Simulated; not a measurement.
The gradient vanishes at this geometry of [In(OH)2]+.

```xyz
5

In     0.0000     0.0000     0.0000
O      1.9145     0.0000    -0.0430
H      2.3254     0.0000     0.8484
O     -1.9146     0.0000     0.0430
H     -2.3254     0.0000    -0.8485
```
Charge +1, spin multiplicity 1.

Problem. Minimum or saddle, according to PBE/def2-TZVP with def2 ECPs, restricted?

Solution. First-order saddle, 162i cm⁻¹. Vibrational wavenumbers (cm⁻¹): 162i, 139, 156, 590, 709, 890 (the lowest ones). The lowest imaginary mode moves mainly H3, H5. Stepping along it and relaxing lowers the energy by 0.027 eV: the bonds are kept, in a shape that is bent, 168° (that point against this one: sorted bond angles differing by up to 12°), and the point group is then C2 (minimum).
